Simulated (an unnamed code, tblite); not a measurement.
Cost and result up the ladder for [RuCp(C6H5OH)]+ (C11H11ORu⁺) (24 atoms). The state is a singlet with charge 1. Geometry: PBE-D4/def2-SVP.

```
atom    x (Å)    y (Å)    z (Å)
 Ru1   0.1758  -0.0626  -0.1322
  C2   2.0251  -0.7776  -1.0405
  C3   1.1160  -1.8844  -0.8824
  C4   0.8527  -2.0460   0.5253
  C5   1.5932  -1.0396   1.2343
  C6   2.3177  -0.2526   0.2689
  H7   2.4316  -0.4073  -1.9903
  H8   0.7068  -2.5047  -1.6899
  H9   0.1990  -2.8035   0.9764
 H10   1.6083  -0.8972   2.3224
 H11   2.9868   0.5879   0.4927
 C12  -1.7671   0.5123   0.9553
 O13  -2.3543   0.0094   2.0490
 C14  -2.0412  -0.1356  -0.2927
 C15  -1.4889   0.3736  -1.5072
 C16  -0.6071   1.4980  -1.4825
 C17  -0.2596   2.0938  -0.2317
 C18  -0.8142   1.5837   0.9842
 H19  -2.0818   0.5028   2.8482
 H20  -2.6930  -1.0209  -0.2917
 H21  -1.7101  -0.1325  -2.4579
 H22  -0.1452   1.8587  -2.4124
 H23   0.4658   2.9192  -0.1937
 H24  -0.5164   2.0249   1.9483
```

The unnamed code on 4 threads of Intel Xeon Platinum 8488C on a shared host; xTB runs through tblite. Times are rough, summed over both states, and most runs start from the orbitals of an earlier one. PBE0-D4/def2-TZVP serves as the yardstick here, not as an exact answer. Differences are given only for rows in sets of like size (and for xTB, whose basis is part of the method), since another set adds its own error. The other state is a triplet at its own geometry.

In the def2 sets Ru takes a core potential; there is no spin–orbit coupling. The xTB rows come from tblite. Correlated methods freeze 12 core orbitals; core or outer-core shells of Ru are correlated, in sets that lack core-valence functions. The rows differ in basis, and correlated rows in double-zeta sets carry the largest basis error.

Run but left out: HF/STO-3G (triplet: ⟨S²⟩ 2.66, where a pure state has 2.00).

Second-order perturbation terms are unreliable where d shells bring near-degenerate states, and here MP2/def2-SVP lies more than 0.4 eV from the median of the functionals without such a term.

Correlated methods converge slowly with the basis, most of all in double-zeta sets.

xTB has no spin-polarisation term.

```csv
level,functions,triplet − singlet (eV),difference from PBE0-D4/def2-TZVP (eV),remarks
GFN1-xTB,79,2.02,-0.63,–
PBE0-D4/def2-TZVP,478,2.66,0.00,–
GFN2-xTB,68,1.77,-0.89,–
MP2/def2-SVP,254,3.71,–,"spin-contaminated (⟨S²⟩ 2.13) (triplet), test for broken spin undecided (singlet)"
r2SCAN-D4/def2-TZVP (with forces),478,2.58,-0.07,–
PBE-D4/def2-TZVP (with forces),478,2.64,-0.01,–
LDA (SPW92)/def2-TZVP,478,2.99,0.33,–
B97M-V/def2-TZVP,478,2.67,0.02,–
```

(1) Estimate how long each takes.

Results:

(1) LDA (SPW92)/def2-TZVP 16 s; PBE-D4/def2-TZVP (with forces) 28 s; MP2/def2-SVP 28 s; r2SCAN-D4/def2-TZVP (with forces) 49 s; PBE0-D4/def2-TZVP 85 s; B97M-V/def2-TZVP 86 s. On shared hardware such times vary by a factor of up to 3.
